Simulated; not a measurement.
Values are calculated unless marked as measured or tabulated.
Species: Am IX. Configuration: [Hg] 5f3 6p4. Level of theory: non-relativistic Kohn-Sham, LDA (Slater exchange, Perdew-Wang correlation), spin-unpolarised, spherical densities, point nucleus; relativity is left out, which matters for an element this heavy (a radial shooting solver on a logarithmic mesh with Libxc functionals).

Unscreened Slater integrals over Kohn-Sham orbitals (hartree).

F0(6p,6p): 0.57981
F2(6p,6p): 0.32134
F0(6p,5f): 0.66812
F2(6p,5f): 0.28282
G2(6p,5f): 0.13949
G4(6p,5f): 0.11284
F0(6p,6s): 0.59892
G1(6p,6s): 0.41752
F0(6p,5d): 0.69872
F2(6p,5d): 0.24227
G1(6p,5d): 0.064254
G3(6p,5d): 0.065487
F0(5f,5f): 0.89002
F2(5f,5f): 0.45843
F4(5f,5f): 0.30536
F6(5f,5f): 0.22649
F0(5f,6s): 0.70326
G3(5f,6s): 0.15129
F0(5f,5d): 0.98194
F2(5f,5d): 0.49588
F4(5f,5d): 0.32903
G1(5f,5d): 0.60943
G3(5f,5d): 0.38183
G5(5f,5d): 0.27447
F0(6s,6s): 0.62097
F0(6s,5d): 0.73919
G2(6s,5d): 0.083947
F0(5d,5d): 1.1132
F2(5d,5d): 0.59197
F4(5d,5d): 0.40518

Derived for the open shells (J is the average intra-shell exchange parameter used in DFT+U). 5f: F4/F2 = 0.666, F6/F2 = 0.494, J = (286 F2 + 195 F4 + 250 F6)/6435 = 0.03843 hartree. 6p: J = F2/5 = 0.06427 hartree.

Time and hardware: the calculation behind this took 0.12 s of wall time on one thread (processor not recorded).
